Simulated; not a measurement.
Values are calculated unless marked as measured or tabulated.
All-electron atom: Rf IV in [Rn] 5f13.5 6d0.5 7s1 (fractional occupations, a model configuration). Code: a radial shooting solver on a logarithmic mesh with Libxc functionals. Model: scalar-relativistic Kohn-Sham, SCAN, spin-polarised, spherical densities, finite nucleus; open shells are filled with parallel spins first (spin-orbit coupling, left out, can overturn this in heavy ions); meta-GGA in the generalised Kohn-Sham scheme; Fermi nuclear charge, rms radius 5.95 fm (estimated from 0.836 A^(1/3) + 0.57 fm).

Normalised radial functions P(r) = r R(r), r in bohr:

```
   r/bohr * 6s down, o 6p up, + 6d up (the largest magnitude, 1.13, reaches the edge; | marks zero, & curves that meet)
  0.00105                             &  *
 0.001222                             &  *
 0.001423                             &  *
  0.00167                             &  *
 0.001944                             &  *
 0.002263                             &   *
 0.002655                             &   *
 0.003091                             +o  *
 0.003628                             +o  *
 0.004223                             +o  *
 0.004916                             +o  *
 0.005769                             +o *
 0.006716                             +o *
 0.007819                             + o*
 0.009176                             + &
  0.01068                             +* o
  0.01244                             &  o
  0.01459                            *+   o
  0.01699                          *  +   o
  0.01978                         *   |+  o
  0.02321                        *    |+  o
  0.02702                       *     |+  o
  0.03145                        *    | + o
  0.03691                        *    | +o
  0.04297                          *  | o+
  0.05003                            *o  +
  0.05871                           o |  *+
  0.06834                         o   |   +*
   0.0802                       o     |   +  *
  0.09337                       o     |  +    *
   0.1087                        o    | +   *
   0.1276                          o  +*
   0.1485                         * + |o
   0.1729                    *    +   |    o
   0.2029                  *     +    |       o
   0.2362                    *   +    |       o
   0.2749                         +*  |     o
   0.3226                            +o     *
   0.3756                       o     |  +         *
   0.4373                  o          |     +        *
   0.5131                 o           |       +  *
   0.5974                     o       | *     +
   0.6954                   *        o|     +
   0.8161         *                   |+       o
   0.9501   *                    +    |                o
    1.106  *               +          |                     o
    1.298      *       +              |                       o
    1.511           +*                |                     o
    1.773          +       *          |                 o
    2.064           +           *     |            o
    2.403              +           *  |       o
     2.82                 +          *|   o
    3.283                     +       * o
    3.822                        +    *o
    4.485                          +  &
    5.222                            +&
    6.079                             &
    7.133                             &
    8.304                             &
```

6s down: eigenvalue -107.14 eV, 5 radial nodes at r = 0.0121, 0.0514, 0.133, 0.290, 0.613 bohr, <r> = 1.14 bohr, 90 % of the charge inside 1.61 bohr. 6p up: eigenvalue -63.877 eV, 4 radial nodes at r = 0.0503, 0.143, 0.322, 0.708 bohr, <r> = 1.44 bohr, 90 % of the charge inside 2.07 bohr. 6d up: eigenvalue -28.809 eV, 3 radial nodes at r = 0.131, 0.340, 0.832 bohr, <r> = 2.07 bohr, 90 % of the charge inside 3.06 bohr.

The run behind this took 0.47 s of wall time on one thread (processor not recorded).
